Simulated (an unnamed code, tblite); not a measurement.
Species of one formula, C12H16S2Ta (doublet), each relaxed with PBE-D4/def2-SVP in the unnamed code.

In the def2 sets Ta takes a core potential; there is no spin–orbit coupling. The xTB rows come from tblite. Correlated methods freeze 22 core orbitals; core or outer-core shells of Ta are correlated, in sets that lack core-valence functions. Single mean-field runs in def2-TZVP are fitted with def2-universal-jkfit.

Other spin states weren't relaxed.

A: Ta(C5H4Me)2(SH)2 (C₁₂H₁₆S₂Ta)

B: TaCp2(SMe)2 (C₁₂H₁₆S₂Ta)

Task: Estimate which lies lowest at each level, and how far above it the others are (kcal/mol).

Result: 
```csv
level,A,B
GFN1-xTB,0.0,15.0
GFN2-xTB,0.0,23.6
HF/def2-TZVP,0.0,18.9
PBE-D4/def2-SVP,0.0,16.8
PBE-D4/def2-TZVP,0.0,13.4
r2SCAN-D4/def2-TZVP,0.0,14.6
PBE0-D4/def2-SVP,0.0,19.5
PBE0-D4/def2-TZVP,0.0,15.7
ωB97M-V/def2-TZVP,0.0,16.5
RPA@PBE/def2-TZVP,0.0,15.2
MP2/def2-TZVP,0.0,16.5
```
Point groups (tolerance 0.1 Å): A not assigned, B not assigned. From def2-SVP to def2-TZVP the PBE0 values move by up to 3.7 kcal/mol, so results in the small set are rough.

Hardware: 20 runs behind this (inputs of 31 atoms), on 1 to 2 threads of AMD EPYC 7R13, plus one NVIDIA H100 GPU for 16 of the runs. The unnamed code was a development build.
